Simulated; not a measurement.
Final energies of [W(O)2Cl]+ ([O]=[W+](=[O])[Cl]) in kcal/mol relative to the state "singlet", each level at its own relaxed geometry (unnamed code in def2-TZVP with def2 ECPs; open shells unrestricted; singlets unrestricted at PBE, unrestricted at r2SCAN, unrestricted at B3LYP (VWN5), unrestricted at PBE0). A star marks a level that ends at another structure (bonds, symmetry or shape) than PBE0. A few starts can't show that the lowest structure is among them.

The multiplicity alone is fixed; the levels may sit in different spatial states of the open shells.

The structure taken as zero, at PBE0/def2-TZVP with def2 ECPs:

```xyz
4

W      0.2599     0.3108     0.3897
O      1.4344    -0.5546    -0.4223
O     -0.6211    -0.8592     1.1916
Cl    -1.0732     1.1029    -1.1589
```
Charge +1, spin multiplicity 1.

```csv
state,ends at PBE0 as,PBE,r2SCAN,B3LYP (VWN5),PBE0
singlet,"bonds of the start, pyramidal, angles summing to 315° (Cs)",0.0,0.0,0.0,0.0
triplet,"bonds of the start, pyramidal, angles summing to 344° (C1)",49.4*,45.2,43.9,45.0
```

* triplet, PBE: same bonds, pyramidal, angles summing to 339° (Cs); against PBE0: O–W 1.75 against 1.66/1.83 Å, perhaps another electronic state.

Spin–orbit coupling is left out, which matters for heavy atoms.
